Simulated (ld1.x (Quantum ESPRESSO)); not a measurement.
# silver ultrasoft: all-electron and pseudo phase curves

```json
{
  "Element": "Ag",
  "Generator": "ld1.x (Quantum ESPRESSO) 7.5",
  "Type": "ultrasoft",
  "Functional": "revPBE",
  "Relativity": "scalar-relativistic",
  "Frozen core": "[Ar] 3d10 4s2",
  "Valence charge": "17",
  "Reference configuration": "4p6 4d9 5s0 5p0 (charge +2)",
  "Partial waves": "5s (bound, empty): rcut 2.15, rcutus 2.60 bohr; 5s channel at 0.15 Ry: rcut 2.15, rcutus 2.60 bohr; 4p (bound): rcut 1.55, rcutus 1.75 bohr; 5p (bound, empty): rcut 1.55, rcutus 1.75 bohr; 4d (bound): rcut 1.40, rcutus 1.85 bohr; 4d channel at -0.9 Ry: rcut 1.40, rcutus 1.85 bohr",
  "Local potential": "all-electron potential smoothed inside 2.30 bohr (lloc = -1)",
  "Core correction": "none",
  "Augmentation charge": "PSQ, radius 1.55 bohr"
}
```

The phase is arctan(r·u′/u) with u = r·R(r), unwrapped; energies in Ry, scanned from -8 to 5 Ry. A pole is an energy at which the radial function vanishes at the test radius. The pseudo phase is shifted by a multiple of π to meet the all-electron one at the reference energy, and phase errors are pseudo minus all-electron; the curves can meet again beyond the range given. Levels narrower than the energy grid can be missing from the lists of poles. n/a: not evaluated, since a narrow level or a reset projector energy made the automatic matching unsafe.

```tsv
channel	radius (bohr)	reference energy (Ry)	poles, all-electron	poles, pseudo	unbroken range about the reference energy with phases within 0.05 rad	phase error 1 Ry above the reference energy (rad)
s	2.84	-1.52	-0.29	-0.29, 2.14	below 1.8	-0.000
p	2.84	-1.05	0.81	0.81	n/a	n/a
d	2.84	-2.12	-2.01, 2.86	-2.01, 2.87	the whole range	+0.000
```

Phases in the p channel:

```
E (Ry)  all-electron  pseudo
 -8.00         1.431   1.431
 -7.52         1.425   1.425
 -7.04         1.418   1.419
 -6.56         1.410   1.410
 -6.08         1.386   1.386
 -5.60        -1.739  -1.739
 -5.12        -1.754  -1.754
 -4.64        -1.770  -1.770
 -4.16        -1.788  -1.788
 -3.68        -1.812  -1.812
 -3.20        -1.845  -1.845
 -2.72        -1.894  -1.894
 -2.24        -1.979  -1.979
 -1.76        -2.158  -2.158
 -1.28        -2.712  -2.712
 -0.80        -3.936  -3.936
 -0.32        -4.430  -4.431
  0.16        -4.601  -4.601
  0.64        -4.689  -4.690
  1.12        -4.750  -4.750
  1.60        -4.801  -4.802
  2.08        -4.854  -4.855
  2.56        -4.920  -4.923
  3.04        -5.023  -5.030
  3.52        -5.239  -5.261
  4.00        -5.910  -6.011
  4.48        -7.062  -7.134
  4.96        -7.476  -7.505
```

Run time: the run behind this took 0.97 s (wall time) on one thread (processor not recorded).
